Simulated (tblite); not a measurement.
Parent: `[CH3:1][C@H:2]([SiH3:3])[SiH2:4][F:5]` with C1–C2–Si4–F5 -56°, C2H9FSi2.

The geometries are computed with GFN2-xTB (gas phase). One conformer each, not checked by frequencies here.

```tsv
coordinate of the parent	value
C1–C2	1.532 Å
C2–Si3	1.905 Å
C2–Si4	1.897 Å
Si4–F5	1.616 Å
C1–C2–Si3	110.8°
C1–C2–Si4	111.2°
Si3–C2–Si4	113.0°
C2–Si4–F5	107.9°
```

Problem. How does the shared frame change in `[CH3:1][C@H:2]([SiH2:3][F:4])[SiH2:5][C:6]([F:7])([F:8])[F:9]` with C1–C2–Si3–F4 -62°, C1–C2–Si5–C6 -171°, C3H8F4Si2? Atoms pair as C1 = C1, C2 = C2, Si3 = Si5, Si4 = Si3, F5 = F4 (parent first).

Solution. 
```tsv
parent	relative	value in the relative	change
C1–C2	C1–C2	1.534 Å	+0.002
C2–Si3	C2–Si5	1.897 Å	-0.008
C2–Si4	C2–Si3	1.916 Å	+0.019
Si4–F5	Si3–F4	1.611 Å	-0.005
C1–C2–Si3	C1–C2–Si5	110.3°	-0.5
C1–C2–Si4	C1–C2–Si3	110.5°	-0.7
Si3–C2–Si4	Si5–C2–Si3	113.5°	+0.5
C2–Si4–F5	C2–Si3–F4	105.1°	-2.8
```

Of the parent's bonds, C2–Si4 changes most (+0.019 Å). Bonds of the relative outside the shared frame: Si5–C6 1.948, C6–F7 1.347, C6–F8 1.349, C6–F9 1.352 Å. Point group C1 → C1.

Problem. How does the shared frame change in `[CH3:1][NH:2][C@H:3]([SiH3:4])[SiH2:5][F:6]` with C1–N2–C3–Si4 -164°, N2–C3–Si5–F6 -74°, C2H10FNSi2? Atoms pair as C2 = C3, Si3 = Si4, Si4 = Si5, F5 = F6 (parent first).

Solution. 
```json
{"parent": "C2–Si3", "relative": "C3–Si4", "value in the relative": "1.910 Å", "change": "+0.005"}
{"parent": "C2–Si4", "relative": "C3–Si5", "value in the relative": "1.909 Å", "change": "+0.012"}
{"parent": "Si4–F5", "relative": "Si5–F6", "value in the relative": "1.618 Å", "change": "+0.002"}
{"parent": "Si3–C2–Si4", "relative": "Si4–C3–Si5", "value in the relative": "115.8°", "change": "+2.8"}
{"parent": "C2–Si4–F5", "relative": "C3–Si5–F6", "value in the relative": "110.2°", "change": "+2.3"}
```

Of the parent's bonds, C2–Si4 changes most (+0.012 Å). Bonds of the relative outside the shared frame: C1–N2 1.448, N2–C3 1.468 Å. Point group C1 → C1.

Problem. How does the shared frame change in `[CH3:1][C@@H:2]([SiH3:3])[Si@@H:4]([F:5])[CH2:6][Cl:7]` with C1–C2–Si4–F5 -71°, C2–Si4–C6–Cl7 64°, C3H10ClFSi2? Atoms pair as C1 = C1, C2 = C2, Si3 = Si3, Si4 = Si4, F5 = F5 (parent first).

Solution. 
| parent | relative | value in the relative | change |
| --- | --- | --- | --- |
| C1–C2 | C1–C2 | 1.534 Å | +0.002 |
| C2–Si3 | C2–Si3 | 1.912 Å | +0.007 |
| C2–Si4 | C2–Si4 | 1.894 Å | -0.003 |
| Si4–F5 | Si4–F5 | 1.622 Å | +0.006 |
| C1–C2–Si3 | C1–C2–Si3 | 110.6° | -0.2 |
| C1–C2–Si4 | C1–C2–Si4 | 112.2° | +1.0 |
| Si3–C2–Si4 | Si3–C2–Si4 | 111.5° | -1.5 |
| C2–Si4–F5 | C2–Si4–F5 | 108.7° | +0.8 |

Of the parent's bonds, C2–Si3 and Si4–F5 change most and about equally (+0.006 to +0.007 Å). Bonds of the relative outside the shared frame: Si4–C6 1.909, C6–Cl7 1.785 Å. Point group C1 → C1.

Timing: 4 timed runs behind this (GFN2-xTB geometry optimisation; inputs of 14 to 17 atoms) took 0.73 to 1.4 s of wall time each, on one thread of Arm Neoverse N1 or Arm Neoverse V1. The hosts were shared with other jobs.
